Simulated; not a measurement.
Reactions of `[BH2][GaH][O]C`.

Calculated with an electronic-structure code (gas phase, PBE0-D4/def2-TZVP geometries, no zero-point term in ΔE). CCSD(T)/CBS adds triple-zeta CCSD(T) − MP2 to the extrapolated MP2 energy (def2 sets, frozen cores). This one scheme is used for every species. Functionals use def2-TZVPP. B3LYP here is the variant with VWN-RPA as its local correlation; programs differ in this. For Ga, Ge outer-core shells are correlated without core-valence functions, which leaves a few kJ/mol of doubt a bond. Scalar relativity is left out up to krypton. Each species was taken in one conformer, which may not be the lowest.

```csv
reaction,B3LYP-D4 (kJ/mol),B2PLYP (kJ/mol),r2SCAN-D4 (kJ/mol),CCSD(T)/CBS(def2) (kJ/mol)
`[BH2][GaH][O]C` + `[CH2]1[NH][AlH]1` → `B[N]1[CH2][AlH]1` + `C[O][GaH2]`,-161,-161,-160,-151
`[BH2][GaH][O]C` + H₂O → `[BH2][GaH][OH]` + CH₃OH,2,0,0,4
`[BH2][GaH][O]C` + `C[SiH2][CH2][GeH3]` → `[BH2][GaH][SiH2]C` + `CO[CH2][GeH3]`,140,148,141,150
`[BH2][GaH][O]C` + `CO[SiH2]N` → `C[O][GaH][O]C` + `B[SiH2]N`,63,62,59,64
`[BH2][GaH][O]C` + `NB(O)O` → `C[O][GaH][OH]` + `BB(N)O`,65,62,64,64
`[BH2][GaH][O]C` + `CC(N)CO` → `BCC(C)N` + `C[O][GaH][OH]`,-149,-156,-154,-154
`[BH2][GaH][O]C` + H₂ → `[BH2][GaH2]` + CH₃OH,50,50,51,51
`[BH2][GaH][O]C` + CH₃OH → `C[O][GaH][O]C` + BH₃,-70,-74,-68,-68
`[BH2][GaH][O]C` + orthosilicic acid → `BO[Si](O)(O)O` + `C[O][GaH2]`,-150,-149,-147,-140
`[BH2][GaH][O]C` + H₂O → `C[O][GaH][OH]` + BH₃,-73,-80,-73,-70
```

Largest T1 diagnostic: 0.015, for `C[O][GaH2]`.

Wall times of runs on species here (2 to 15 atoms): PBE0-D4/def2-TZVPP single point (23 runs), 0.05 to 5 s each on 2 to 4 threads, plus one NVIDIA H100 GPU for one of the runs; PBE0-D4/def2-TZVP vibrational analysis (20 runs), 0.15 s to 4.1 min each on 2 to 4 threads, plus one NVIDIA H100 GPU for one of the runs. They ran on various AMD EPYC, Arm Neoverse and Intel Xeon processors (where recorded). Some hosts and some GPUs were shared, so the times are rough. The program was a development build.
